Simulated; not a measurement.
`[CH3][Ta]([F])(=[S])[Cl]` + H–F → `[CH3][Ta]([F])([F])=[S]` + HCl at 500 K and 1 bar (ligand exchange at a Ta–Cl bond).

Isolated molecules relaxed with PBE0-D4/def2-TZVP; ΔE leaves out vibrations. CCSD(T)/CBS is the MP2 limit (def2-TZVPP, def2-QZVPP) plus CCSD(T) − MP2 in def2-TZVPP, frozen cores. This one scheme is used for every species. Elements past krypton have def2 core potentials. For Ta outer-core shells are correlated without core-valence functions, which leaves a few kJ/mol of doubt a bond.

| species | CCSD(T)/CBS energy (Eh) | H − E (kJ/mol) | S (J/(mol·K)) |
| --- | --- | --- | --- |
| `[CH3][Ta]([F])(=[S])[Cl]` | -1054.28407 | 152.7 | 443.7 |
| H–F | -100.39570 | 39.4 | 188.7 |
| `[CH3][Ta]([F])([F])=[S]` | -694.30024 | 153.7 | 431.1 |
| HCl | -460.38127 | 32.5 | 201.9 |

H − E and S are ideal-gas, rigid-rotor, harmonic terms from PBE0-D4/def2-TZVP, for one conformer and one mirror image of each species. 1 Eh = 2625.50 kJ/mol, R = 8.31446 J/(mol·K).

Q: By hand: ΔE, ΔH, ΔS and ΔG.

A: ΔE = (-694.30024) + (-460.38127) − (-1054.28407) − (-100.39570) = -0.00174 Eh = -4.6 kJ/mol. Δ(H − E) = 153.7 + 32.5 − 152.7 − 39.4 = -5.9, so ΔH = -10.5 kJ/mol. ΔS = 431.1 + 201.9 − 443.7 − 188.7 = 0.6 J/(mol·K). ΔG = -10.5 − 500 × (0.6)/1000 = -10.8 kJ/mol.

Q: By hand: the equilibrium constant, and the temperature at which ΔG would vanish if ΔH and ΔS stayed fixed.

A: log₁₀ K = −ΔG/(RT ln 10) = 1.1. ΔH and −TΔS have one sign here, so there is no such temperature. One of them is within its doubt of zero, so this could turn.

The number of gas molecules stays the same, so ΔS is small and ΔH decides. A doubt of 5 kJ/mol in ΔE shifts log₁₀ K by 0.5 here. Other conformers and mirror images would add mixing entropy, several J/(mol·K) or more a flexible species. These are equilibria of isolated gas molecules and say nothing of rates. Largest T1 diagnostic: 0.020 (customary marks: 0.02 for closed shells, 0.045 for open ones).

Wall-clock times of runs on species here (2 to 8 atoms): CCSD(T)/def2-QZVPP single point (2 runs), 0.75 to 0.95 s each on 2 threads; PBE0-D4/def2-TZVP relaxation (4 runs), 0.65 to 19 s each on 2 to 4 threads; MP2/def2-QZVPP single point (2 runs), 9.5 to 14 s each on 4 threads; CCSD(T)/def2-TZVPP single point (4 runs), 0.25 s to 3.4 min each on 2 to 4 threads. They ran on AMD EPYC 9R45 or Arm Neoverse V2 (where recorded). Some hosts were shared with other jobs. The program was a development build.
